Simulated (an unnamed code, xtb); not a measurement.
Final energies of SbCl5 (drawn as [Cl][Sb]([Cl])([Cl])([Cl])[Cl]), multiplicity 1 in kcal/mol relative to the start "all coordinates scaled by 0.88", each level at its own relaxed geometry (xtb for GFN2-xTB, else the unnamed code in def2-TZVP with def2 ECPs; the unnamed code runs restricted). A star marks a level that ends at another structure (bonds, symmetry or shape) than B3LYP (VWN5). An optimiser finds the nearest stationary point, so a lower structure may exist.

The structure taken as zero, at B3LYP (VWN5)/def2-TZVP with def2 ECPs:

```xyz
6

Sb     0.0001     0.0000     0.0000
Cl     1.9716    -0.3536    -1.1967
Cl     0.9783    -1.0148     1.9112
Cl    -0.9780     1.0148    -1.9112
Cl    -1.6752    -1.6241    -0.0052
Cl    -0.2968     1.9777     1.2019
```
Charge 0, spin multiplicity 1.

Some of these ends are very flat (a mode under 20 cm⁻¹), so their symmetry is not resolved and earns no star.

```csv
start,ends at B3LYP (VWN5) as,GFN2-xTB,PBE,B3LYP (VWN5)
all coordinates scaled by 0.88,same bonds (D3h),0.0,0.0,0.0
positions of Sb1 and Cl4 exchanged,"complex of Cl3Sb + Cl2 (closest contact Cl···Cl 3.4 Å), ClCl.[Cl][Sb]([Cl])[Cl] (C1)",8.4*,13.3*,9.0
```

* positions of Sb1 and Cl4 exchanged, GFN2-xTB: complex of Cl3Sb + Cl2 (closest contact Cl···Cl 3.1 Å), ClCl.[Cl][Sb]([Cl])[Cl] (Cs); against B3LYP (VWN5): another conformation or arrangement.
* positions of Sb1 and Cl4 exchanged, PBE: complex of Cl3Sb + Cl2 (closest contact Cl···Cl 3.2 Å), ClCl.[Cl][Sb]([Cl])[Cl] (Cs); against B3LYP (VWN5): another conformation or arrangement.

positions of Sb1 and Cl4 exchanged at B3LYP (VWN5): Distances between the pieces and their soft modes are only loosely converged.
